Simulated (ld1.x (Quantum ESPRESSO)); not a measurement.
**Ra, TM: configuration errors across variants**

Ra (Z = 88), norm-conserving Troullier–Martins (Kleinman–Bylander form), made with ld1.x (Quantum ESPRESSO) 7.5 (PBE, scalar-relativistic). Core [Xe] 4f14 5d10, reference 6s2 6p6 6d1 7s1 7p0. Waves: 6s (bound): rc 1.80 bohr; 6p (bound): rc 2.00 bohr; 6d (bound): rc 3.40 bohr. Local part: all-electron potential smoothed inside 2.15 bohr (lloc = -1). Core correction: none.

Occupied shells without a wave of their own: 7s. They enter only through the test configuration that unscreens the potential.

All-electron excitation energies from the reference (eV): (1) 6s2 6p6 6d0 7s2 7p0 -1.981; (2) 6s2 6p6 6d0 7s1 7p0 3.465; (3) 6s2 6p6 6d0 7s0 7p0 13.612; (4) 6s2 6p6 6d1 7s0 7p0 5.099; (5) 6s2 6p5 6d0 7s2 7p0 18.817.

For the base: The 7s level has no wave, so the channel is fitted at the deeper level alone: the likely source of the large errors.

Tests that are not counted but printed errors over 1 eV. “base”: 6s2 6p6 6d0 7s0 7p2 (pseudo-atom not self-consistent, printed error -103 eV); 6s2 6p6 6d0 7s0 7p1 (pseudo-atom not self-consistent, printed error +23.3 eV). “wave 6d (bound): rc 3.40 bohr becomes 6d (bound): rc 2.24 bohr”: 6s2 6p6 6d0 7s0 7p2 (solver errors, printed error -632 eV); 6s2 6p6 6d0 7s0 7p1 (pseudo-atom not self-consistent, printed error -91.1 eV). “wave 6d (bound): rc 3.40 bohr becomes 6d (bound): rc 2.72 bohr”: 6s2 6p6 6d0 7s0 7p2 (pseudo-atom not self-consistent, printed error +41.1 eV); 6s2 6p6 6d0 7s0 7p1 (solver errors, printed error -600 eV). “wave 6d (bound): rc 3.40 bohr becomes 6d (bound): rc 3.32 bohr”: 6s2 6p6 6d0 7s0 7p2 (pseudo-atom not self-consistent, printed error +33.7 eV); 6s2 6p6 6d0 7s0 7p1 (pseudo-atom not self-consistent, printed error +23.5 eV). “wave 6d (bound): rc 3.40 bohr becomes 6d (bound): rc 3.54 bohr”: 6s2 6p6 6d0 7s0 7p2 (pseudo-atom not self-consistent, printed error -428 eV); 6s2 6p6 6d0 7s0 7p1 (pseudo-atom not self-consistent, printed error +29.4 eV).

Errors AE − PS in meV (a dash: test not solved or not reliable):

| change | (1) | (2) | (3) | (4) | (5) | bound ghosts |
| --- | --- | --- | --- | --- | --- | --- |
| base | +83 | +3.6 | -157 | -108 | +229 | none |
| wave 6d (bound): rc 3.40 bohr becomes 6d (bound): rc 2.24 bohr | +84 | +4.1 | -157 | -108 | +230 | none |
| wave 6d (bound): rc 3.40 bohr becomes 6d (bound): rc 2.72 bohr | +83 | +3.8 | -157 | -108 | +231 | none |
| wave 6d (bound): rc 3.40 bohr becomes 6d (bound): rc 3.32 bohr | +83 | +3.7 | -157 | -108 | +230 | none |
| wave 6d (bound): rc 3.40 bohr becomes 6d (bound): rc 3.54 bohr | +83 | +3.5 | -158 | -108 | +228 | none |
| wave 6d (bound): rc 3.40 bohr becomes 6d (bound): rc 4.54 bohr | +84 | +5.0 | -154 | -108 | +235 | none |
| wave 6d (bound): rc 3.40 bohr becomes 6d (bound): rc 4.90 bohr | +85 | +7.8 | -148 | -109 | +245 | none |

Give the same row for: wave 6d (bound): rc 3.40 bohr becomes 6d (bound): rc 4.04 bohr.

+83, +3.5, -158, -108, +228; bound ghosts: none. Not counted: 6s2 6p6 6d0 7s0 7p2 (solver errors, printed error -618 eV); 6s2 6p6 6d0 7s0 7p1 (pseudo-atom not self-consistent, printed error +12.8 eV).

Cost: 8 timed runs behind this took 3.8 to 4.2 s of wall time each (median 4 s), on one thread (processor not recorded).
